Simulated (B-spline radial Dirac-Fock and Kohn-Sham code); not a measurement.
ΔSCF core binding energies without Breit or QED terms, calculated with a radial finite-basis atomic code.

A sound run for the free berkelium atom in the configuration [Rn] 5f9 7s2: The ground state converged in 13 iterations, with total energy -32183.53458 Ha, virial ratio 1.79364 and highest orbital energy -5.34 eV. ΔSCF binding energies: K (1s) 132441.7 eV, L3 (2p3/2) 19508.1 eV, M5 (3d5/2) 4140.3 eV.

A second run, with one unsound setting: The ground state converged in 11 iterations, with total energy -22237.73710 Ha, virial ratio 1.86319 and highest orbital energy -2.71 eV. ΔSCF binding energies: K (1s) 89358.3 eV, L3 (2p3/2) 14931.5 eV, M5 (3d5/2) 6276.1 eV.

```
iter   energy (Ha)        error
   1   -21946.53170661  2.48e+01
   2   -22228.60826564  4.53e+00
   3   -22236.24437845  1.64e+00
   4   -22237.39238688  6.04e-01
   5   -22237.71928365  1.62e-01
   6   -22237.73497410  8.99e-03
   7   -22237.73680124  2.86e-03
   8   -22237.73708753  3.40e-04
   9   -22237.73709728  5.71e-05
  11   -22237.73709761  8.42e-07
```

Problem. Which fault fits the second run best?
A. damping too heavy
B. speed of light below Z
C. unbound anion
D. mesh too coarse

Solution. D. The input had h = 2.0: h is too large to resolve the orbitals.
